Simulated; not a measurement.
Reactions of CH$_{6}$ClFOSSi$_{2}$ (`CO[SiH](F)S[SiH2]Cl`).

Gas-phase electronic energies from the program, PBE0-D4/def2-TZVP geometries. CCSD(T)/CBS is the MP2 limit (def2-TZVPP, def2-QZVPP) plus CCSD(T) − MP2 in def2-TZVPP, frozen cores. One conformer a species, not always the lowest.

| reaction | CCSD/CBS(def2) (eV) |
| --- | --- |
| `CO[SiH](F)S[SiH2]Cl` + `O[SiH2]F` → `F[SiH2]O[SiH2]Cl` + `CO[SiH](F)S` | -0.55 |
| `CO[SiH](F)S[SiH2]Cl` + `C=C[Si](F)(Cl)Cl` → `C=C[SiH](F)OC` + `F[Si](Cl)(Cl)S[SiH2]Cl` | 0.17 |
| `CO[SiH](F)S[SiH2]Cl` + `O[SiH2][SiH2][SiH2]F` → `O[SiH2][SiH2][SiH2]Cl` + `CO[SiH](F)S[SiH2]F` | -0.06 |
| `CO[SiH](F)S[SiH2]Cl` + `FB1CC1` → `CC1CB1F` + `O[SiH](F)S[SiH2]Cl` | -0.57 |

Task: Give the CCSD(T)/CBS values in the same order. (Estimate.)

Result: the program gave: -0.50, 0.16, -0.07, -0.58 eV.

Largest T1 diagnostic: 0.013, for `O[SiH2][SiH2][SiH2]F`.

Wall-clock times of runs on species here: PBE0-D4/def2-TZVP vibrational analysis (5 runs), 38 s to 3.2 min each. They ran on 2 to 4 threads of various Arm Neoverse and Intel Xeon processors (where recorded). Some shared hosts; development build.
